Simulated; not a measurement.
```yaml
crystal:
  periodic: [false, false, false]
  atoms:
    - {symbol: Ti, position_ang: [-0.144626, 0.072324, -2.228559]}
    - {symbol: N, position_ang: [0.006982, -0.092675, -0.396424]}
    - {symbol: C, position_ang: [0.046638, -1.310909, 0.399440]}
    - {symbol: C, position_ang: [1.423849, -1.604948, 0.988795]}
    - {symbol: C, position_ang: [0.026171, 1.193295, 0.296509]}
    - {symbol: C, position_ang: [-1.314463, 1.562025, 0.924146]}
    - {symbol: H, position_ang: [-0.263591, -2.147757, -0.248874]}
    - {symbol: H, position_ang: [-0.708513, -1.249551, 1.207852]}
    - {symbol: H, position_ang: [2.172810, -1.714089, 0.188881]}
    - {symbol: H, position_ang: [1.760931, -0.803246, 1.664413]}
    - {symbol: H, position_ang: [1.398722, -2.540249, 1.569632]}
    - {symbol: H, position_ang: [0.834524, 1.194609, 1.053196]}
    - {symbol: H, position_ang: [0.317891, 1.973011, -0.434043]}
    - {symbol: H, position_ang: [-2.092517, 1.615236, 0.147166]}
    - {symbol: H, position_ang: [-1.626148, 0.822869, 1.678486]}
    - {symbol: H, position_ang: [-1.250772, 2.542225, 1.421775]}
    - {symbol: F, position_ang: [1.239970, 0.991564, -2.817141]}
    - {symbol: F, position_ang: [-1.585009, 1.046231, -2.530033]}
    - {symbol: F, position_ang: [-0.242850, -1.549945, -2.885216]}
basis:
  gaussian: {orbitals: def2-TZVPD}
total_charge: -1
magnetization: {spin_polarized: true, initial_magnetization: 1}
hamiltonian: {xc: pbe0, dispersion: d4}
scf: {omitted_lower_state_checks: [starts]}
output: {orbitals: {seedname: orbitals}}
```

```sh
$ dft run in.yaml --threads 4 --pin off --events-out ev --progress --plain --max-ram 4787MiB
```

Problem. Does this run fit into the memory that it is given?

Solution. No. It has 443 basis functions, and the program plans for 7 GiB where 5 GiB are given.

Timing: the PBE0-D4/def2-TZVPD single point behind this (19 atoms in its input) lasted 12 s of wall time on 4 threads of Arm Neoverse V2. The host was shared, so the time is rough. The program was a development build.
